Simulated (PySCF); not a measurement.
**[La(CO3)]+ at several levels of theory**

Computed with PySCF 2.14.0 (density fitting, no spin-orbit coupling) at the geometry relaxed with PBE0:

```xyz
5
[La(CO3)]+ (singlet)
La    0.0000    0.0000   -0.5557
O     1.1030    0.0000    1.2823
O    -1.1030    0.0000    1.2823
C     0.0000    0.0000    2.1021
O     0.0000    0.0000    3.2783
```

```tsv
level	basis	state	HOMO (eV)	gap (eV)	charge on La1 (e)	population of f-type functions on La1 (core shells left out)	dipole about the centre of mass (D)	largest force component (eV/Å)
PBE0	La def2-SVP with ECP46, O def2-SVP, C def2-SVP	singlet	-12.12	4.50	1.49	0.15	11.78	0.01
PBE	the same	singlet	-10.60	2.29	1.36	0.15	10.72	1.43
PBE0	La def2-TZVP with ECP46, O def2-TZVP, C def2-TZVP	singlet	-12.12	4.54	1.63	0.13	11.92	0.55
```

Charges are Mulliken's, which hang on the basis. The relaxation used the grid (50, 194), these runs (75, 302) or, all-electron (x2c bases, spin-free X2C Hamiltonian), (99, 590).

Question: What does M06-L with La def2-SVP with ECP46, O def2-SVP, C def2-SVP give here?

Answer: state singlet, HOMO (eV) -10.79, gap (eV) 3.15, charge on La1 (e) 1.56, population of f-type functions on La1 (core shells left out) 0.13, dipole about the centre of mass (D) 11.78, largest force component (eV/Å) 0.67. Time: 4.7 s on 2 threads of Arm Neoverse V2, with other jobs on the host, from an already converged density.

In the first row's basis the gap widens with exact exchange: 2.3 to 3.1 eV for PBE, M06-L (none); 4.5 eV for PBE0 (a fixed share).
